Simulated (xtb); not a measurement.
CH₂I₂, triplet, at the geometry of the source list (a higher spin typed on purpose: for a closed-shell molecule this is an excited state).

Input for xtb:
```
$ xtb mol.xyz --gfn 0 --uhf 2 --alpb dmso --json

# file mol.xyz
5

I     -1.79350000     0.95800000    -0.02460000
C     -0.00220000    -0.21880000     0.00700000
I      1.81210000     0.92210000    -0.03590000
H     -0.00510000    -0.80190000     0.92030000
H     -0.01130000    -0.85940000    -0.86690000
```

Problem. Estimate the total energy that GFN0-xTB with ALPB(dmso) (xtb) returns for this input.

Solution. -10.1053 Eh

Problem. What is the computed partial charges in atom order (GFN0-xTB with ALPB(dmso))?

Solution. I1 -0.13, C2 -0.04, I3 -0.13, H4 0.15, H5 0.15
